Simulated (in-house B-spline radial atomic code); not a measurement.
**RPA and G0W0 on B3LYP (VWN-RPA): Th7+**

Configuration [Xe] 4f14 5d10 6s2 6p3, highest spin, mean-field start B3LYP (VWN-RPA). Computed with a B-spline radial code for spherical atoms: all electrons, scalar-relativistic (spin-free one-electron X2C), finite nucleus, each spin shell either full or empty, empty states to l = 9 with an (l + 1/2)⁻⁴ tail; G0W0 by contour deformation at full frequency.

Without the two-electron picture change, the correlation of inner shells comes somewhat too large for so heavy an element.

Spin-orbit coupling, left out, splits p levels strongly here.

Command:
```bash
python run_gw.py task.json out
```
Settings (radii: box in bohr, nucleus in fm):
```
Z                        90
electrons                83
configuration            [Xe] 4f14 5d10 6s2 6p3
hamiltonian              x2c
method                   b3lyp
lmax                     9
rms_radius               5.7848
spin_polarised           True
box_radius               8.41
intervals                65
```

Cost of the run: 12 s on 1 thread of Intel(R) Xeon(R) Platinum 8375C CPU @ 2.90GHz, with other jobs on the host.

Energies (hartree):

```csv
term,value
mean-field total,-26445.64960
Hartree-Fock functional on these orbitals,-26438.35639
direct second order,-8.4752
second-order exchange,2.0992
SOSEX correction,1.9966
```

Question: What is the RPA correlation energy, and what remains with SOSEX?

Answer: RPA gives -7.5739 hartree (-2.48 eV per electron); RPA + SOSEX gives -5.5773, and the second-order doubles -6.376 hartree (no singles). SOSEX takes back 26 % of the RPA value.

Quasi-particle levels (eV):

| level | occupied | mean field | Σx - vxc | Σc | QP weight | G0W0 |
| --- | --- | --- | --- | --- | --- | --- |
| 6p up | yes | -95.34 | -4.84 | ? | ? | ? |
| 6s down | yes | -117.62 | -2.31 | -3.12 | 0.967 | -123.04 |
| 5d down | yes | -169.78 | -9.67 | 0.43 | 0.911 | -179.03 |
| 6p down | no | -89.82 | 7.31 | -2.88 | 0.955 | -85.39 |

G0W0 = mean field + (Σx - vxc) + Σc, with Σc (partial-wave tail included) taken at the quasi-particle energy. Only the outer levels were computed. Levels of low weight are left out.

Question: Where does G0W0 put 6p up?

Answer: At -101.09 eV, with Σc = -0.91 eV and a quasi-particle weight of 0.956. The tabulated removal energy is 95 ± 2.1 eV (NIST, tabulated theory); the calculation leaves out spin-orbit coupling, Breit and QED terms, and what these don't explain is the method's own error.
